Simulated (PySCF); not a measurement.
Isomers of C7H13PS, mass 160.048 u with the commonest isotopes. Method used: PBE0/pcSseg-1 in PySCF (dipole) on a GFN2-xTB geometry, gas phase. One conformer each, none proved a minimum here; rigid rotors.

Task: Order these by rotational constant B, smallest first.
A. `[CH3:1][CH2:2][C:3]1=[C:4]([CH:5]([CH3:6])[CH3:7])[P@@H:8]1=[S:9]` with C1–C2–C3–C4 -129°, C3–C4–C5–C6 -119°
B. `[CH2:1]1[CH2:2][P:3]([CH:4]2[CH2:5][CH2:6]2)[CH2:7][CH2:8][S:9]1` with C2–P3–C4–C5 -165°, S9–C1–C2–P3 72°, C1–C2–P3–C4 -164°, P3–C4–C5–C6 108°, C2–P3–C7–C8 65°
C. `[CH3:1][S:2][CH2:3][P:4]1[CH:5]=[C:6]1[CH:7]([CH3:8])[CH3:9]` with C1–S2–C3–P4 66°, S2–C3–P4–C5 31°, C5–C6–C7–C8 -8°
D. `[CH2:1]=[C:2]([CH3:3])[P:4]1[CH2:5][CH2:6][S:7][CH2:8][CH2:9]1` with C1–C2–P4–C5 -25°, C2–P4–C5–C6 -163°, P4–C5–C6–S7 73°, C5–C6–S7–C8 -63°, C6–S7–C8–C9 63°

Result: C (603.5 MHz), B (676.3 MHz), D (754.4 MHz), A (940.3 MHz).

Task: Order these by radius of gyration √(Σ m r²/M), smallest first.
A. `[CH3:1][S:2][CH2:3][P:4]1[CH:5]=[C:6]1[CH:7]([CH3:8])[CH3:9]` with C1–S2–C3–P4 66°, S2–C3–P4–C5 31°, C5–C6–C7–C8 -8°
B. `[CH3:1][CH2:2][C:3]1=[C:4]([CH:5]([CH3:6])[CH3:7])[P@@H:8]1=[S:9]` with C1–C2–C3–C4 -129°, C3–C4–C5–C6 -119°
C. `[CH2:1]1[CH2:2][P:3]([CH:4]2[CH2:5][CH2:6]2)[CH2:7][CH2:8][S:9]1` with C2–P3–C4–C5 -165°, S9–C1–C2–P3 72°, C1–C2–P3–C4 -164°, P3–C4–C5–C6 108°, C2–P3–C7–C8 65°
D. `[CH2:1]=[C:2]([CH3:3])[P:4]1[CH2:5][CH2:6][S:7][CH2:8][CH2:9]1` with C1–C2–P4–C5 -25°, C2–P4–C5–C6 -163°, P4–C5–C6–S7 73°, C5–C6–S7–C8 -63°, C6–S7–C8–C9 63°

Result: D (2.287 Å), C (2.356 Å), B (2.424 Å), A (2.469 Å).

Task: Order these by dipole moment, smallest first.
A. `[CH2:1]=[C:2]([CH3:3])[P:4]1[CH2:5][CH2:6][S:7][CH2:8][CH2:9]1` with C1–C2–P4–C5 -25°, C2–P4–C5–C6 -163°, P4–C5–C6–S7 73°, C5–C6–S7–C8 -63°, C6–S7–C8–C9 63°
B. `[CH3:1][CH2:2][C:3]1=[C:4]([CH:5]([CH3:6])[CH3:7])[P@@H:8]1=[S:9]` with C1–C2–C3–C4 -129°, C3–C4–C5–C6 -119°
C. `[CH2:1]1[CH2:2][P:3]([CH:4]2[CH2:5][CH2:6]2)[CH2:7][CH2:8][S:9]1` with C2–P3–C4–C5 -165°, S9–C1–C2–P3 72°, C1–C2–P3–C4 -164°, P3–C4–C5–C6 108°, C2–P3–C7–C8 65°
D. `[CH3:1][S:2][CH2:3][P:4]1[CH:5]=[C:6]1[CH:7]([CH3:8])[CH3:9]` with C1–S2–C3–P4 66°, S2–C3–P4–C5 31°, C5–C6–C7–C8 -8°

Result: D (0.85 D), A (1.25 D), C (1.59 D), B (5.15 D).

```tsv
SMILES	point group	Ia (u·Å²)	Ib (u·Å²)	Ic (u·Å²)	κ	μa (D)	μb (D)	μc (D)
CSCP1C=C1C(C)C	C1	213.61	837.39	901.04	-0.95	0.79	0.28	0.13
CCC1=C(C(C)C)[P@@H]1=S	C1	473.62	537.45	870.27	0.48	1.82	4.79	0.55
C1CP(C2CC2)CCS1	Cs	176.60	747.28	852.30	-0.93	1.55	0.00	0.34
C=C(C)P1CCSCC1	C1	215.21	669.92	788.62	-0.87	1.22	0.26	0.09
```

Time and hardware: 4 timed runs behind this (PBE0/pcSseg-1 NMR shielding; inputs of 22 atoms) needed 46 s to 2.7 min of wall time each, on one thread of Arm Neoverse N1 or Arm Neoverse V1 (where recorded). Some hosts were shared with other jobs, which can slow a run.
